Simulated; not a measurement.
Program: an electronic-structure code. Geometries: PBE0-D4/def2-TZVP. ΔE: electronic, gas phase. CCSD(T)/CBS adds triple-zeta CCSD(T) − MP2 to the extrapolated MP2 energy (def2 sets, frozen cores). This one scheme is used for every species. Functionals use def2-TZVPP. HSE06 is defined as in plane-wave codes. One conformer a species, not always the lowest.

Reaction (redistribution): `BCBO` + `NBCl` → `NBO` + `BCBCl`

`BCBO`:

Z-matrix (Å, degrees):
```
C
B 1 1.579
B 1 1.544 2 107.4
H 1 1.099 2 103.3 3 -114.9
H 1 1.093 2 111.8 3 126.0
O 2 1.352 1 122.9 3 -108.9
H 2 1.197 1 121.4 3 70.7
H 3 1.198 1 121.2 2 105.8
H 3 1.197 1 120.3 2 -71.4
H 6 0.962 2 113.6 1 0.1
```

`NBCl`:

Cartesian coordinates in Å:
```
N -0.457 -0.567 0.233
B 0.487 0.365 -0.154
Cl -0.035 1.941 -0.762
H -0.201 -1.474 0.583
H -1.448 -0.399 0.189
H 1.654 0.134 -0.089
```

`NBO`:

```xyz
7

N    -0.933    0.472    0.221
B     0.293   -0.196    0.163
O     0.930   -0.300   -1.046
H    -1.367    0.880   -0.590
H    -1.450    0.584    1.072
H     0.766   -0.665    1.164
H     1.760   -0.774   -0.984
```

`BCBCl`:

Z-matrix (Å, degrees):
```
C
B 1 1.549
B 1 1.554 2 108.2
H 1 1.089 2 114.0 3 128.9
H 1 1.104 2 103.3 3 -109.9
Cl 2 1.749 1 121.1 3 -111.6
H 2 1.193 1 122.5 3 66.9
H 3 1.197 1 119.8 2 -60.2
H 3 1.196 1 121.2 2 118.9
```

```tsv
level	ΔE (kcal/mol)
B97M-V	3.8
HSE06-D4	3.8
B2PLYP	3.8
revPBE	4.2
```

What does CCSD(T)/CBS give? (Best estimate.)

Computed: +3.7 kcal/mol. The listed levels differ from it by 0.1, 0.1, 0.1, 0.5 kcal/mol.

What do rigid-rotor, harmonic-oscillator terms from PBE0-D4/def2-TZVP frequencies (298.15 K, 1 bar) make of the CCSD(T)/CBS value? (Best estimate.)

Computed: ΔZPE = -0.5 kcal/mol, ΔH = +3.3 kcal/mol, ΔS = 2 J/(mol·K), ΔG = +3.2 kcal/mol.

Largest T1 diagnostic among the species: 0.013.

In def2-TZVPP, CCSD(T) changes the Hartree–Fock value by +0.9 kcal/mol (the triples alone add +0.2 kcal/mol) and MP2 changes it by +0.7 kcal/mol. Leaving LDA and LC-ωPBE aside and taking each functional with its dispersion term where it has one, the values, not all of them listed here, spread over 0.8 kcal/mol, from BHLYP-D4 to PBE-D4. At CCSD(T), def2-SVP lies +1.1 kcal/mol from the extrapolated value and def2-TZVPP +0.1 kcal/mol.

CCSD(T)/CBS has its own doubt, a few kJ/mol and more with outer-core shells, so smaller differences from it don't rank the levels.

Wall times of runs on species here (6 to 10 atoms): LC-wPBE/def2-TZVPP single point (3 runs), 1.6 to 3 s each; PBE-D4/def2-TZVPP single point (4 runs), 1.5 to 2.9 s each; BHLYP-D4/def2-TZVPP single point (4 runs), 1.9 to 3.4 s each; HSE06-D4/def2-TZVPP single point, 3.6 s; PBE0-D4/def2-TZVP relaxation (4 runs), 15 to 43 s each; PBE0-D4/def2-TZVP vibrational analysis (4 runs), 62 s to 2 min each. They ran on 2 threads of Arm Neoverse V1 or Arm Neoverse V2 (where recorded). Some hosts were shared with other jobs. The program was a development build.
